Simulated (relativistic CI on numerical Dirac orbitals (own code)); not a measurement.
## Es⁵⁵⁺: q coefficients and field-shift factors

Calculated at this level of theory: Dirac-Coulomb-Breit CI, KLI orbitals optimised for each configuration, derivatives by finite differences, unscaled Slater integrals, QED left out (own radial code, finite nucleus).

Configurations in the expansion (outside the closed core [Ar] 3d10): 4s²4p⁶4d⁸, 4s²4p⁶4d⁷4f, 4s²4p⁵4d⁹, 4s²4p⁴4d¹⁰, 4s²4p⁵4d⁸4f, 4s4p⁶4d⁹, 4s4p⁶4d⁸4f, 4p⁶4d¹⁰. Levels of other configurations are missing.

With x = (α/α₀)² − 1 an excitation energy changes as ω = ω₀ + qx; K = 2q/ω₀ is the relative enhancement. Terms are leading LS components, so labels can repeat. The field-shift factor is F = δν/δ⟨r²⟩ for the transition from the lowest level.

Lowest level 4s²4p⁶4d⁸ ³F4.

| Level | ω₀ (cm⁻¹) | q (cm⁻¹) | F (GHz/fm²) |
| --- | --- | --- | --- |
| 4s²4p⁶4d⁸ ¹D2 | 42900 | 974.4 | -1.43 |
| 4s²4p⁶4d⁸ ¹S0 | 146764 | 7815 | 2.25 |
| 4s²4p⁶4d⁸ ³F3 | 640275 | 679800 | 76 |
| 4s²4p⁶4d⁸ ³P2 | 687392 | 681500 | 76.2 |
| 4s²4p⁶4d⁸ ³P1 | 709352 | 682600 | 78.2 |
| 4s²4p⁶4d⁸ ¹G4 | 712705 | 676600 | 78 |
| 4s²4p⁶4d⁸ ³F2 | 1317342 | 1.361e+06 | 151 |
| 4s²4p⁶4d⁸ ³P0 | 1437037 | 1.361e+06 | 155 |
| 4s²4p⁶4d⁷4f ³G°4 | 2519222 | 21310 | 159 |
| 4s²4p⁶4d⁷4f ⁵G°5 | 2537547 | 28830 | 161 |
| 4s²4p⁶4d⁷4f ³F°3 | 2546991 | 39050 | 160 |
| 4s²4p⁶4d⁷4f ³P°2 | 2552215 | 24920 | 160 |
| 4s²4p⁶4d⁷4f ³F°2 | 2563985 | 28770 | 158 |

At this charge energies of transitions that change n are usually good to better than 1 %, and those within a shell (Δn = 0) to a few per cent.

(1) Which transition from the lowest level has the largest |K|?

Answers

(1) 4s²4p⁶4d⁸ ³F3 at 640275 cm⁻¹, K = 2.12.
